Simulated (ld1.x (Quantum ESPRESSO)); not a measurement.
# Pseudopotential generation for hafnium (Hf): TM, PBE, scalar-relativistic.

ld1.x (Quantum ESPRESSO) 7.5 input, shortened:

```
&input
   title='Hf', zed=72., rel=1, dft='PBE', iswitch=3,
   config='[Xe] 4f14 5d2 6s2 6p0'
 /
 &inputp
   pseudotype=2, tm=.true., lloc=-1, rcloc=1.75,
   nlcc=.false.
 /
3
5S  1  0   2.00   0.00  1.15  1.15  0.0
5P  2  1   6.00   0.00  1.30  1.30  0.0
5D  3  2   2.00   0.00  1.80  1.80  0.0
 &test
   configts(1)='5s2 5p6 5d2 6s2 6p0'
 /
```

Occupied shells without a wave of their own: 6s. They enter only through the test configuration that unscreens the potential.

All-electron outer shells of the reference configuration (PBE, scalar-relativistic, ld1.x):

| shell | level (eV) | outermost node (bohr) | outermost maximum (bohr) |
| --- | --- | --- | --- |
| 4d | -206.67 | 0.23 | 0.47 |
| 5s | -67.02 | 0.55 | 1.01 |
| 5p | -35.57 | 0.60 | 1.16 |
| 4f | -16.83 | – | 0.45 |
| 6s | -5.11 | 1.37 | 2.89 |
| 5d | -2.69 | 0.67 | 1.69 |
| 6p | -1.40 | 1.66 | 4.05 |

Results:

- Cutoffs needed: 100 Ry and 180 Ry (the cutoffs (Ry, on a coarse ladder) from which the occupation-weighted sum of valence levels, in a spherical-Bessel basis at the reference potential, stays within 10 and 1 mRy of its value at 400 Ry)
- Ghost test: no extra level below or beside the all-electron valence levels (s, p, d, f tested) (spherical-Bessel basis up to 400 Ry, 20 bohr box)
- Largest excitation error: +684 meV (all-electron minus pseudo) for 5s2 5p6 5d0 6s0 6p0, out of 7 test configurations

Generation and tests took about 1.7 s on one core of a shared server CPU.
